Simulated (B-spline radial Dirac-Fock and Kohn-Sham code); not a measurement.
## X-ray scattering factor of Pa⁶⁷⁺

System: protactinium as Pa⁶⁷⁺, 1s2 2s2 2p6 3s2 3p6 3d6.

The run's input, task.json:

```json
{"items": [{
  "Z": 91,
  "q": 67,
  "cfg": [[1, 0, 2], [2, 0, 2], [2, 1, 6], [3, 0, 2], [3, 1, 6], [3, 2, 6]],
  "A": 231,
  "rrms": 5.6995,
  "do": ["scatter"],
  "s": [0.0, 0.08, 0.1, 0.11, 0.13, 0.16, 0.18, 0.22, 0.25, 0.3, 0.35, 0.41, 0.48, 0.57, 0.67, 0.78, 0.92, 1.08, 1.27, 1.49, 1.75, 2.05, 2.41],
  "pz": [0, 0.1, 0.14, 0.2, 0.29, 0.41, 0.58, 0.82, 1.2, 1.7, 2.4, 3.4, 4.8, 6.8, 9.7, 14.0, 20.0, 28.0, 39.0, 56.0, 80.0],
  "hv_scatter": [5000, 8047.8, 10000, 20000, 30000, 200000, 500000, 1000000]
}]}
```

Launch: `python xray_run.py task.json out`

Level of theory: relativistic Hartree-Fock (Dirac-Fock) wave functions, averaged over the configuration; a radial atomic solver. f₀ is the Fourier transform of the spherical electron density, S the Waller-Hartree incoherent function, and s = sin θ/λ.

```
s (Å⁻¹)      f₀      S
      0  24.000  0.000
   0.08  23.984  0.015
    0.1  23.974  0.023
   0.11  23.969  0.028
   0.13  23.957  0.039
   0.16  23.935  0.060
   0.18  23.917  0.075
   0.22  23.877  0.113
   0.25  23.841  0.145
    0.3  23.771  0.208
   0.35  23.689  0.283
   0.41  23.575  0.386
   0.48  23.421  0.526
   0.57  23.189  0.735
   0.67  22.889  1.003
   0.78  22.512  1.338
   0.92  21.966  1.820
   1.08  21.261  2.433
   1.27  20.331  3.230
   1.49  19.161  4.215
   1.75  17.699  5.419
   2.05  15.983  6.802
   2.41  13.993  8.384
```

f₀ starts at the number of electrons, 24. The sum of ⟨r²⟩ over the electrons is 0.3471 bohr².

Values without a named source are computed, but for edge energies of neutral atoms, which are taken from tables.
